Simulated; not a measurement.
C4H12AlN (SMILES CC[N]([AlH2])CC), singlet, geometry from GFN2-xTB (such geometries of metal compounds can be far from the true shape); the program with R2SCAN/6-31G*.

The input:
Input:
```yaml
crystal:
  periodic: [false, false, false]
  atoms:
    - {symbol: Al, position_ang: [-0.26002086, 0.77421959, 1.77956002]}
    - {symbol: H, position_ang: [0.71449391, 0.36809188, 2.90352298]}
    - {symbol: H, position_ang: [-1.17846130, 1.99700207, 1.97712108]}
    - {symbol: N, position_ang: [-0.33916086, -0.18385639, 0.26434635]}
    - {symbol: C, position_ang: [-1.07332866, 0.27839182, -0.90592260]}
    - {symbol: C, position_ang: [-0.28469014, 1.26274689, -1.77102709]}
    - {symbol: C, position_ang: [0.37825881, -1.44111282, 0.14156728]}
    - {symbol: C, position_ang: [1.60218819, -1.39987432, -0.77417603]}
    - {symbol: H, position_ang: [-1.39870932, -0.57970773, -1.50505711]}
    - {symbol: H, position_ang: [-1.96954041, 0.80149423, -0.54716791]}
    - {symbol: H, position_ang: [-0.91714989, 1.65621792, -2.56382646]}
    - {symbol: H, position_ang: [0.05164813, 2.08921561, -1.14408543]}
    - {symbol: H, position_ang: [0.58731638, 0.79584885, -2.21892337]}
    - {symbol: H, position_ang: [0.71419742, -1.69537058, 1.15717818]}
    - {symbol: H, position_ang: [-0.30171215, -2.23436686, -0.19993269]}
    - {symbol: H, position_ang: [2.24041416, -0.56317527, -0.49666474]}
    - {symbol: H, position_ang: [2.16847580, -2.32321983, -0.67432960]}
    - {symbol: H, position_ang: [1.30885509, -1.29079945, -1.81518912]}
basis:
  gaussian:
    orbitals: 6-31G*
hamiltonian:
  xc: r2scan
```

The log (banner, timings and long lists left out):

```
Functional definition: r2SCAN
1588 factors; their error is unknown
mean field evaluation 1: about -12414.0373 eV, gradient 7.1e1 eV
mean field evaluation 2: about -12372.6676 eV, gradient 1.3e2 eV
mean field evaluation 4: about -12425.8759 eV, gradient 7.5e0 eV
mean field evaluation 8: about -12426.0527 eV, gradient 2.7e-1 eV
mean field evaluation 16: about -12425.9471 eV, gradient 8.9e-4 eV
mean field -12425.94708623 eV, -456.6451328095 hartree, gradient 3.2e-5 eV, S^2 0.000000; 0 other end points of the search recorded, 0 dependent functions left out
reference -12425.94710039 eV, -456.6451333298 hartree; 28, 28 occupied and 90, 90 virtual orbitals, 1588 factors
Total energy: -12425.94710039 eV, -456.6451333298 hartree
```
